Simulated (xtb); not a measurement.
C3H9SSi, charge -1, singlet, at a GFN2-xTB geometry (a state made from the parent by changing its charge); GFN2-xTB (xtb).

The xtb input:
```
$ xtb mol.xyz --gfn 2 --chrg -1 --ohess --json

# file mol.xyz
14

C     -0.66527905     1.39158027    -1.26798844
Si    -0.03507884    -0.04241848    -0.15351759
C      1.43819436    -0.76993238    -1.15138511
C     -1.40188933    -1.38222373    -0.33324230
S      0.40325756     0.48763215     1.76479966
H     -0.88868398     1.07031541    -2.28394357
H     -1.56974025     1.82811284    -0.85120668
H      0.07778923     2.18330239    -1.32581044
H      1.82554760    -1.66085812    -0.66299329
H      1.16582809    -1.04088496    -2.17005435
H      2.25285442    -0.05177741    -1.20523852
H     -1.60814861    -1.63892436    -1.37095497
H     -2.33142107    -1.04009766     0.11535357
H     -1.11119842    -2.29398882     0.18299504
```

What the program printed (banner, timings and long lists left out):

```
   ID    Z sym.   atoms
    1    6 C      1, 3, 4
    2   14 Si     2
    3   16 S      5
    4    1 H      6-14

           -------------------------------------------------
          |                Calculation Setup                |
           -------------------------------------------------

           -------------------------------------------------
          |                 G F N 2 - x T B                 |
           -------------------------------------------------

          ...................................................
          :                      SETUP                      :
          :.................................................:
          :  # basis functions                  41          :
          :  # atomic orbitals                  39          :
          :  # shells                           21          :
          :  # electrons                        32          :
          :  max. iterations                   250          :
          :  Hamiltonian                  GFN2-xTB          :
          :  restarted?                      false          :
          :  GBSA solvation                  false          :
          :  PC potential                    false          :
          :  electronic temp.          300.0000000     K    :
          :  accuracy                    1.0000000          :
          :  -> integral cutoff          0.2500000E+02      :
          :  -> integral neglect         0.1000000E-07      :
          :  -> SCF convergence          0.1000000E-05 Eh   :
          :  -> wf. convergence          0.1000000E-03 e    :
          :  Broyden damping             0.4000000          :
          :  net charge                         -1          :
          :  unpaired electrons                  0          :
          ...................................................

 iter      E             dE          RMSdq      gap      omega  full diag
   1    -16.2431903 -0.162432E+02  0.472E+00    6.69       0.0  T
   2    -16.3792282 -0.136038E+00  0.544E+00    4.75       1.0  T
   3    -16.4229367 -0.437085E-01  0.385E+00    5.31       1.0  T
   4    -16.3466589  0.762778E-01  0.455E+00    4.53       1.0  T
   5    -16.4236356 -0.769767E-01  0.139E+00    5.33       1.0  T
   6    -16.4268250 -0.318946E-02  0.354E-01    5.54       1.0  T
   7    -16.4269108 -0.857384E-04  0.170E-01    5.70       1.0  T
   8    -16.4270418 -0.131003E-03  0.499E-02    5.62       1.0  T
   9    -16.4270508 -0.904229E-05  0.197E-02    5.64       1.4  T
  10    -16.4270537 -0.284585E-05  0.603E-03    5.64       4.4  T
  11    -16.4270537 -0.614039E-07  0.349E-03    5.64       7.7  T
  12    -16.4270538 -0.528238E-07  0.283E-04    5.64      94.6  T
  13    -16.4270538 -0.137646E-09  0.139E-04    5.64     192.1  T

   *** convergence criteria satisfied after 13 iterations ***

         :::::::::::::::::::::::::::::::::::::::::::::::::::::
         ::                     SUMMARY                     ::
         :::::::::::::::::::::::::::::::::::::::::::::::::::::
         :: total energy             -16.223688418831 Eh    ::
         :: gradient norm              0.000031227897 Eh/a0 ::
         :: HOMO-LUMO gap              5.637271056916 eV    ::
         ::.................................................::
         :: SCC energy               -16.427017220471 Eh    ::
         :: -> isotropic ES            0.124106546987 Eh    ::
         :: -> anisotropic ES          0.010709761897 Eh    ::
         :: -> anisotropic XC          0.001121662040 Eh    ::
         :: -> dispersion             -0.010750594551 Eh    ::
         :: repulsion energy           0.203328801641 Eh    ::
         :: add. restraining           0.000000000000 Eh    ::
         :: total charge              -1.000000000000 e     ::
         :::::::::::::::::::::::::::::::::::::::::::::::::::::

      -----------------------------------------------------------
     |                   =====================                   |
[...]
 * total energy  :   -16.2236884 Eh     change       -0.8622436E-10 Eh
   *** GEOMETRY OPTIMIZATION CONVERGED AFTER 1 ITERATIONS ***
         :: total energy             -16.223688418917 Eh    ::
[...]
  41:  0.00  42:  0.00
 output can be read by thermo (or use thermo option).
 writing <g98.out> molden fake output.
 recommended (thermochemical) frequency scaling factor: 1.0
           -------------------------------------------------
          |             Thermodynamic Functions             |
           -------------------------------------------------

c3v symmetry found (for desy threshold:  0.10E+00) used in thermo

          ...................................................
          :                      SETUP                      :
          :.................................................:
          :  # frequencies                          36      :
          :  # imaginary freq.                       0      :
          :  linear?                             false      :
          :  only rotor calc.                    false      :
          :  symmetry                              c3v      :
          :  rotational number                       3      :
          :  scaling factor                  1.0000000      :
          :  rotor cutoff                   50.0000000 cm⁻¹ :
          :  imag. cutoff                  -20.0000000 cm⁻¹ :
          :.................................................:

    mode    ω/cm⁻¹     T·S(HO)/kcal·mol⁻¹    T·S(FR)/kcal·mol⁻¹   T·S(vib)
   ------------------------------------------------------------------------
       1     82.61    -1.14129 ( 88.17%)    -0.90752 ( 11.83%)    -1.11363
       2    103.20    -1.01160 ( 94.78%)    -0.84165 (  5.22%)    -1.00273
       3    103.27    -1.01121 ( 94.79%)    -0.84144 (  5.21%)    -1.00236
       4    158.56    -0.76532 ( 99.02%)    -0.71450 (  0.98%)    -0.76482
       5    158.59    -0.76522 ( 99.02%)    -0.71446 (  0.98%)    -0.76473
       6    211.63    -0.60512 ( 99.69%)    -0.62902 (  0.31%)    -0.60519
       7    211.64    -0.60510 ( 99.69%)    -0.62901 (  0.31%)    -0.60517
       8    214.09    -0.59883 ( 99.70%)    -0.62559 (  0.30%)    -0.59891
   ------------------------------------------------------------------------

   temp. (K)  partition function   enthalpy   heat capacity  entropy
                                   cal/mol     cal/K/mol   cal/K/mol   J/K/mol
 298.15  VIB   355.                 3850.687     23.048     24.432
         ROT  0.760E+05              888.752      2.981     25.315
         INT  0.270E+08             4739.439     26.028     49.746
         TR   0.104E+28             1481.254      4.968     39.853
         TOT                        6220.6928    30.9966    89.5989   374.8818

       T/K    H(0)-H(T)+PV         H(T)/Eh          T*S/Eh         G(T)/Eh
   ------------------------------------------------------------------------
    298.15    0.991330E-02    0.121792E+00    0.425713E-01    0.792204E-01
   ------------------------------------------------------------------------

         :::::::::::::::::::::::::::::::::::::::::::::::::::::
         ::                  THERMODYNAMIC                  ::
         :::::::::::::::::::::::::::::::::::::::::::::::::::::
         :: total free energy         -16.144467982004 Eh   ::
         ::.................................................::
         :: total energy              -16.223688418917 Eh   ::
         :: zero point energy           0.111878463118 Eh   ::
         :: G(RRHO) w/o ZPVE           -0.032658026204 Eh   ::
         :: G(RRHO) contrib.            0.079220436913 Eh   ::
         :::::::::::::::::::::::::::::::::::::::::::::::::::::

optimized geometry written to: xtbopt.xyz

           -------------------------------------------------
          | TOTAL ENERGY              -16.223688418917 Eh   |
          | TOTAL ENTHALPY            -16.101896650836 Eh   |
          | TOTAL FREE ENERGY         -16.144467982004 Eh   |
          | GRADIENT NORM               0.000032626917 Eh/α |
          | HOMO-LUMO GAP               5.637323612218 eV   |
           -------------------------------------------------

normal termination of xtb
```
